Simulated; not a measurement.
C2H4OSi, SMILES `O=C[C][SiH3]` (lower singlet) (charge 0, multiplicity 1). This singlet lies 0.14 eV below the relaxed triplet at the level frozen-core SC-NEVPT2@CASSCF(2e,2o)/cc-pVTZ.

Cartesian coordinates (Å):
```xyz
8

O      1.7033    -1.0360    -0.2334
C      1.7630     0.2782    -0.1846
C      0.4862     0.2078     0.0102
Si    -1.2881    -0.0635     0.2638
H      2.6143     0.9401    -0.2871
H     -1.8691     1.2948     0.4114
H     -1.5259    -0.8641     1.4901
H     -1.8838    -0.7573    -0.9047
```
Charge 0, multiplicity 1.

Frozen-core energies in 6-31g from the program at a geometry from PBE0-D3(BJ)/def2-TZVP; the HF reference has <S^2> = 0.00 (restricted, and unstable towards unrestricted orbitals) and the T1 diagnostic is 0.026.

```
level  energy (Ha)
-----  -----------
HF      -441.54932
MP2     -441.91839
CCSD    -441.94440
```

**Question.** Estimate the energies of CCSD(T), CCSDT and CCSDT(Q), and give each level's difference from CCSDT(Q).

**Answer.** 
```csv
level,energy (Ha),difference from CCSDT(Q) (mHa)
MP2,-441.91839,45.87
CCSD,-441.94440,19.85
CCSD(T),-441.96131,2.95
CCSDT,-441.96186,2.40
CCSDT(Q),-441.96426,0.00
```
